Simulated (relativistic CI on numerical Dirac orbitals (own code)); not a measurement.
# Ts⁶⁷⁺: computed level list

Computed by Dirac-Coulomb-Breit CI, orbitals from a KLI potential per configuration, model QED, unscaled Slater integrals (own radial code, finite nucleus).

Configuration list (outside the closed core [Ar] 3d10): 4s²4p⁶4d¹⁰4f⁴, 4s²4p⁶4d⁹4f⁵, 4s²4p⁶4d¹⁰4f³5s, 4s²4p⁵4d¹⁰4f⁵, 4s²4p⁶4d¹⁰4f²5s², 4s²4p⁶4d¹⁰4f³5p, 4s²4p⁶4d⁹4f⁴5s, 4s²4p⁶4d¹⁰4f²5s5p, 4s4p⁶4d¹⁰4f⁵, 4s²4p⁶4d⁹4f³5s², 4s²4p⁶4d¹⁰4f³5d, 4s²4p⁶4d¹⁰4f²5s5d, 4s²4p⁶4d¹⁰4f²5p², 4s²4p⁶4d¹⁰4f³5f, 4s²4p⁶4d¹⁰4f³5g, 4s²4p⁶4d¹⁰4f²5p5d, 4p⁶4d¹⁰4f⁶, 4s²4p⁶4d¹⁰4f³6s, 4s²4p⁵4d¹⁰4f³5s², 4s²4p⁶4d¹⁰4f³6d. Levels of other configurations are missing.

The lowest level is 4s²4p⁶4d¹⁰4f⁴ ³H4, with 41 % of that term; Hund's rules for 4s²4p⁶4d¹⁰4f⁴ give ⁵I with J = 4, of which the calculation keeps J, while another term leads.

| No. | Configuration | Term | J | E (eV) | % | Next component (%) | Landé g |
| --- | --- | --- | --- | --- | --- | --- | --- |
| 1 | 4s²4p⁶4d¹⁰4f⁴ | ³H | 4 | 0.000 | 41 | 31 ⁵I | 0.802 |
| 2 | 4s²4p⁶4d¹⁰4f⁴ | ³F | 2 | 8.226 | 40 | 16 ³D | 0.846 |
| 3 | 4s²4p⁶4d¹⁰4f⁴ | ³P | 0 | 26.973 | 61 | 23 ⁵D |  |
| 4 | 4s²4p⁶4d¹⁰4f⁴ | ⁵I | 5 | 50.074 | 62 | 30 ³H | 0.949 |
| 5 | 4s²4p⁶4d¹⁰4f⁴ | ⁵I | 4 | 54.473 | 38 | 20 ³F | 0.935 |
| 6 | 4s²4p⁶4d¹⁰4f⁴ | ⁵F | 1 | 56.881 | 55 | 37 ³D | 0.289 |
| 7 | 4s²4p⁶4d¹⁰4f⁴ | ³K | 6 | 57.584 | 44 | 20 ⁵I | 0.955 |
| 8 | 4s²4p⁶4d¹⁰4f⁴ | ³L | 7 | 58.201 | 39 | 32 ³K | 0.969 |
| 9 | 4s²4p⁶4d¹⁰4f⁴ | ³M | 8 | 58.627 | 36 | 28 ¹L | 0.979 |
| 10 | 4s²4p⁶4d¹⁰4f⁴ | ³G | 3 | 58.978 | 48 | 19 ³F | 0.925 |
| 11 | 4s²4p⁶4d¹⁰4f⁴ | ⁵G | 2 | 59.661 | 37 | 18 ³D | 0.787 |
| 12 | 4s²4p⁶4d¹⁰4f⁴ | ³F | 3 | 60.932 | 36 | 34 ⁵G | 1.074 |
| 13 | 4s²4p⁶4d¹⁰4f⁴ | ³P | 2 | 63.089 | 30 | 22 ¹D | 1.251 |
| 14 | 4s²4p⁶4d¹⁰4f⁴ | ³I | 5 | 65.951 | 25 | 24 ¹H | 1.028 |
| 15 | 4s²4p⁶4d¹⁰4f⁴ | ³F | 4 | 71.031 | 30 | 27 ¹G | 1.087 |
| 16 | 4s²4p⁶4d¹⁰4f⁴ | ⁵D | 1 | 75.463 | 54 | 46 ³P | 1.489 |
| 17 | 4s²4p⁶4d¹⁰4f⁴ | ³H | 6 | 79.290 | 28 | 26 ¹I | 1.023 |
| 18 | 4s²4p⁶4d¹⁰4f⁴ | ³G | 4 | 79.875 | 26 | 21 ³H | 1.045 |
| 19 | 4s²4p⁶4d¹⁰4f⁴ | ³F | 3 | 84.742 | 29 | 19 ³D | 1.102 |
| 20 | 4s²4p⁶4d¹⁰4f⁴ | ³H | 5 | 84.840 | 28 | 24 ³G | 1.056 |
| 21 | 4s²4p⁶4d¹⁰4f⁴ | ⁵D | 2 | 85.176 | 25 | 21 ³P | 1.200 |
| 22 | 4s²4p⁶4d¹⁰4f⁴ | ⁵I | 6 | 104.242 | 66 | 19 ³K | 1.025 |
| 23 | 4s²4p⁶4d¹⁰4f⁴ | ⁵I | 7 | 108.661 | 43 | 31 ³L | 1.038 |
| 24 | 4s²4p⁶4d¹⁰4f⁴ | ³M | 8 | 110.179 | 39 | 35 ³K | 1.046 |
| 25 | 4s²4p⁶4d¹⁰4f⁴ | ⁵I | 5 | 111.562 | 23 | 21 ³G | 1.079 |
| 26 | 4s²4p⁶4d¹⁰4f⁴ | ³H | 4 | 111.632 | 24 | 22 ⁵F | 0.989 |
| 27 | 4s²4p⁶4d¹⁰4f⁴ | ⁵F | 2 | 113.055 | 61 | 32 ¹D | 0.980 |
| 28 | 4s²4p⁶4d¹⁰4f⁴ | ³G | 3 | 113.688 | 42 | 28 ⁵F | 0.962 |
| 29 | 4s²4p⁶4d¹⁰4f⁴ | ³M | 9 | 115.046 | 74 | 26 ³L | 1.025 |
| 30 | 4s²4p⁶4d¹⁰4f⁴ | ³P | 1 | 115.319 | 62 | 27 ⁵F | 0.996 |
| 31 | 4s²4p⁶4d¹⁰4f⁴ | ⁵S | 2 | 115.652 | 44 | 20 ¹D | 1.328 |
| 32 | 4s²4p⁶4d¹⁰4f⁴ | ³L | 8 | 116.109 | 57 | 36 ¹L | 1.005 |
| 33 | 4s²4p⁶4d¹⁰4f⁴ | ³F | 4 | 117.227 | 41 | 21 ⁵F | 1.200 |
| 34 | 4s²4p⁶4d¹⁰4f⁴ | ³I | 6 | 118.428 | 39 | 34 ³H | 1.018 |
| 35 | 4s²4p⁶4d¹⁰4f⁴ | ³P | 0 | 118.666 | 89 | 10 ⁵D |  |
| 36 | 4s²4p⁶4d¹⁰4f⁴ | ³H | 5 | 118.857 | 33 | 30 ³I | 1.020 |
| 37 | 4s²4p⁶4d¹⁰4f⁴ | ⁵G | 4 | 119.023 | 44 | 15 ¹G | 1.099 |
| 38 | 4s²4p⁶4d¹⁰4f⁴ | ³F | 2 | 119.236 | 37 | 30 ⁵G | 0.714 |
| 39 | 4s²4p⁶4d¹⁰4f⁴ | ³I | 7 | 120.004 | 33 | 31 ¹K | 1.023 |
| 40 | 4s²4p⁶4d¹⁰4f⁴ | ³F | 3 | 120.288 | 35 | 35 ³D | 1.160 |
| 41 | 4s²4p⁶4d¹⁰4f⁴ | ¹I | 6 | 121.396 | 34 | 26 ³I | 1.052 |
| 42 | 4s²4p⁶4d¹⁰4f⁴ | ¹N | 10 | 122.705 | 62 | 38 ³M | 1.026 |
| 43 | 4s²4p⁶4d¹⁰4f⁴ | ³H | 4 | 125.397 | 40 | 30 ³F | 1.084 |
| 44 | 4s²4p⁶4d¹⁰4f⁴ | ³H | 5 | 125.843 | 32 | 19 ³I | 1.055 |
| 45 | 4s²4p⁶4d¹⁰4f⁴ | ³K | 6 | 126.875 | 42 | 26 ³H | 1.055 |

Energies count from the lowest computed level.

The mean weight of the leading LS term, summed over parents, in these 45 levels is 42 %, and that of the leading jj configuration (from the same eigenvectors) 98 %, so jj coupling describes them better and the LS labels are nominal.

At this charge energies of transitions that change n are usually good to better than 1 %, and those within a shell (Δn = 0) to a few per cent.

LS names give the leading component of a level, which can be under half, so a name can repeat, a term be missing and a line seem to break the LS rules.

Run time: the run behind this took 13 s (wall time) on one thread (processor not recorded).
